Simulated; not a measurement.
Lv, configuration [Rn] 5f14 6d10 7s1.5 7p4 6f0.5 (fractional occupations, a model configuration). Calculated with a radial shooting solver on a logarithmic mesh with Libxc functionals: scalar-relativistic Kohn-Sham, LDA (Slater exchange, Perdew-Wang correlation), spin-polarised, spherical densities, finite nucleus; open shells are filled with parallel spins first (spin-orbit coupling, left out, can overturn this in heavy ions); Fermi nuclear charge, rms radius 6.12 fm (estimated from 0.836 A^(1/3) + 0.57 fm).

Normalised radial functions P(r) = r R(r), r in bohr:

| r | 6d up | 7s up | 6f down |
|---|---|---|---|
| 0.0005249 | 0.0000 | 0.0554 | 0.0000 |
| 0.0009338 | 0.0000 | 0.0713 | 0.0000 |
| 0.001661 | 0.0002 | 0.0854 | 0.0000 |
| 0.002955 | 0.0007 | 0.0891 | 0.0000 |
| 0.005299 | 0.0029 | 0.0653 | 0.0000 |
| 0.009427 | 0.0117 | -0.0037 | 0.0000 |
| 0.01677 | 0.0433 | -0.0998 | 0.0000 |
| 0.02983 | 0.1306 | -0.1002 | 0.0000 |
| 0.05307 | 0.2560 | 0.1028 | 0.0000 |
| 0.0944 | 0.1394 | 0.0939 | 0.0002 |
| 0.1679 | -0.3268 | -0.2311 | 0.0002 |
| 0.3011 | 0.0885 | 0.2695 | -0.0001 |
| 0.5357 | 0.3932 | -0.2198 | -0.0004 |
| 0.9529 | -0.8086 | -0.0727 | 0.0002 |
| 1.695 | -0.7461 | 0.8641 | 0.0011 |
| 3.016 | -0.1455 | 0.3612 | 0.0025 |
| 5.364 | -0.0050 | 0.0226 | 0.0083 |
| 9.543 | 0.0000 | 0.0001 | 0.0332 |
| 17.11 | 0.0000 | 0.0000 | 0.1478 |
| 30.44 | 0.0000 | 0.0000 | 0.2174 |
| 54.15 | 0.0000 | 0.0000 | 0.0161 |

6d up: eigenvalue -31.005 eV, 3 radial nodes at r = 0.113, 0.285, 0.657 bohr, <r> = 1.40 bohr, 90 % of the charge inside 2.06 bohr. 7s up: eigenvalue -26.061 eV, 6 radial nodes at r = 0.00921, 0.0414, 0.109, 0.234, 0.471, 0.985 bohr, <r> = 1.94 bohr, 90 % of the charge inside 2.77 bohr. 6f down (empty): eigenvalue -0.258 eV, 2 radial nodes at r = 0.276, 0.816 bohr, <r> = 27.0 bohr, 90 % of the charge inside 36.1 bohr.

The calculation behind this needed 0.46 s of wall time on one thread of Arm Neoverse V2. The host was shared, so the time is rough.
